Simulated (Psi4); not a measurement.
C₂H₇AlO (SMILES C[O][AlH][CH3]), singlet, geometry from GFN2-xTB (such geometries of metal compounds can be far from the true shape).

The Psi4 input:
```
memory 2 GB

molecule mol {
0 1
Al   -0.537485    0.520755    0.380482
H    -2.048435    0.620966    0.616850
C     0.762295    1.871223    1.057546
H     1.501327    1.429876    1.734443
H     0.266985    2.676165    1.604962
H     1.333831    2.337132    0.247945
O    -0.114477   -0.816681   -0.487025
C     0.222823   -1.957066   -1.223050
H     0.135717   -1.750324   -2.292498
H     1.250610   -2.254978   -1.002738
H    -0.447621   -2.780149   -0.966004
}

set {
  basis cc-pvdz
  reference rhf
  freeze_core true
}

energy('mp2')
print_variables()
```

**Question.** What number of basis functions does Psi4 1.11 with MP2/cc-pVDZ give?

**Answer.** 95

**Question.** What nuclear repulsion energy does MP2/cc-pVDZ give?

**Answer.** 153.9419 Eh

**Question.** Estimate the total energy that MP2/cc-pVDZ returns for this input.

**Answer.** -397.1684 Eh

**Question.** What is the computed MP2 correlation energy (MP2/cc-pVDZ)?

**Answer.** -0.5391 Eh
